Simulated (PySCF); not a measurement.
ammonium with 1 NH3 (H₇N₂), SMILES N.[NH4+] (of its parts, which are bonded in the computed structure), charge +1, multiplicity 1. Geometry: PBE0-D3(BJ)/def2-TZVP. A frequency run showed that this geometry is not a minimum.

TDA-PBE/def2-SVPD run with PySCF puts the lowest singlet excitations at 7.93, 8.97, 10.25, 10.25, 10.50, 10.50 eV.

Question: What are the lowest excitation roots from ADC(2)/aug-cc-pVDZ in PySCF 2.14.0? (Estimate from the structure and the level; the computed values follow.)

Answer: 8.47, 9.80, 10.33, 10.33, 11.27, 11.28 eV. S1 differs by 0.54 eV (second minus first; roots are paired by order, and the bases may differ).
